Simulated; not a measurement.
Results of a calculation; reference values are marked as such.
The thorium ion Th9+, 81 electrons, occupied as [Hg] 6p1.

Code: a radial shooting solver on a logarithmic mesh with Libxc functionals. Model: scalar-relativistic Kohn-Sham, PBEsol, spin-polarised, spherical densities, finite nucleus; open shells are filled with parallel spins first (spin-orbit coupling, left out, can overturn this in heavy ions); Fermi nuclear charge, rms radius 5.7848 fm.

Energy parts (Ry):
part                        energy
total                  -52817.3509
kinetic                 61495.3327
electron-nucleus      -132479.1746
Hartree                 19052.5110
exchange-correlation     -886.0199

Orbitals (lengths in bohr, moments of r in powers of bohr; r(max) is where P^2 peaks; r(90%) holds 90 % of the orbital's charge):
| orbital | occ. | eigenvalue (Ry) | r(90%) | r(max) | <1/r> | <r^4> |
|---|---|---|---|---|---|---|
| 1s up | 1 | -8084.047 | 0.0261 | 0.008456 | 117.9 | 2.204e-07 |
| 1s down | 1 | -8084.043 | 0.0261 | 0.008456 | 117.9 | 2.204e-07 |
| 2s up | 1 | -1506.086 | 0.0925 | 0.04998 | 27.77 | 0.00003050 |
| 2s down | 1 | -1506.084 | 0.0925 | 0.04998 | 27.77 | 0.00003050 |
| 2p up | 3 | -1262.860 | 0.0897 | 0.04243 | 23.48 | 0.00002715 |
| 2p down | 3 | -1262.857 | 0.0897 | 0.04243 | 23.48 | 0.00002715 |
| 3s up | 1 | -383.7048 | 0.224 | 0.1413 | 10.26 | 0.001078 |
| 3s down | 1 | -383.7022 | 0.224 | 0.1413 | 10.26 | 0.001078 |
| 3p up | 3 | -315.7508 | 0.234 | 0.1434 | 9.043 | 0.001265 |
| 3p down | 3 | -315.7479 | 0.234 | 0.1434 | 9.043 | 0.001265 |
| 3d up | 5 | -254.5383 | 0.220 | 0.1171 | 8.413 | 0.0009742 |
| 3d down | 5 | -254.5356 | 0.220 | 0.1171 | 8.413 | 0.0009742 |
| 4s up | 1 | -102.6105 | 0.475 | 0.3150 | 4.469 | 0.02209 |
| 4s down | 1 | -102.6064 | 0.475 | 0.3150 | 4.469 | 0.02209 |
| 4p up | 3 | -80.37030 | 0.515 | 0.3356 | 3.954 | 0.03037 |
| 4p down | 3 | -80.36593 | 0.515 | 0.3356 | 3.954 | 0.03037 |
| 4d up | 5 | -57.23526 | 0.549 | 0.3390 | 3.571 | 0.03853 |
| 4d down | 5 | -57.23046 | 0.548 | 0.3390 | 3.572 | 0.03853 |
| 4f up | 7 | -32.46270 | 0.575 | 0.2960 | 3.224 | 0.04648 |
| 4f down | 7 | -32.45767 | 0.575 | 0.2960 | 3.224 | 0.04647 |
| 5s up | 1 | -28.91446 | 0.982 | 0.6589 | 2.001 | 0.4091 |
| 5s down | 1 | -28.90365 | 0.981 | 0.6590 | 2.001 | 0.4086 |
| 5p up | 3 | -22.08780 | 1.11 | 0.7309 | 1.735 | 0.6638 |
| 5p down | 3 | -22.07578 | 1.11 | 0.7310 | 1.736 | 0.6613 |
| 5d up | 5 | -14.68210 | 1.32 | 0.8296 | 1.443 | 1.316 |
| 5d down | 5 | -14.66057 | 1.32 | 0.8293 | 1.446 | 1.300 |
| 6s up | 1 | -10.82683 | 1.98 | 1.362 | 0.9314 | 6.853 |
| 6s down | 1 | -10.73355 | 1.98 | 1.357 | 0.9358 | 6.801 |
| 6p up | 1 | -8.80061 | 2.27 | 1.556 | 0.8064 | 11.66 |
| 6p down | 0 | -8.69374 | 2.27 | 1.552 | 0.8076 | 11.69 |

The highest occupied level is 6p up at -119.74 eV. The density falls to 0.001 e/bohr^3 at r = 2.79 bohr. For comparison, the ionisation energy in NIST's Atomic Spectra Database is 133 eV (theoretical). In exact Kohn-Sham theory the highest level is minus the ionisation energy, but local and semilocal functionals leave it too shallow, through self-interaction and a potential that decays too fast; potentials with the right tail come closer. The spin density at the nucleus is -18.74 e/bohr^3 (1s -1.76, 2s 0.53, 3s 0.52, 4s 0.18, 5s 0.25, 6s -18.46). The electron density at the nucleus is 5.72e+06 e/bohr^3 (large components only). Summed over all electrons, <r^2> = 27.41 bohr^2, which gives a Langevin (diamagnetic) susceptibility term of -21.7 x 10^-6 cm^3/mol. Spin moment in Bohr magnetons: 1.

Cost: the run behind this took 0.24 s of wall time on one thread (processor not recorded).
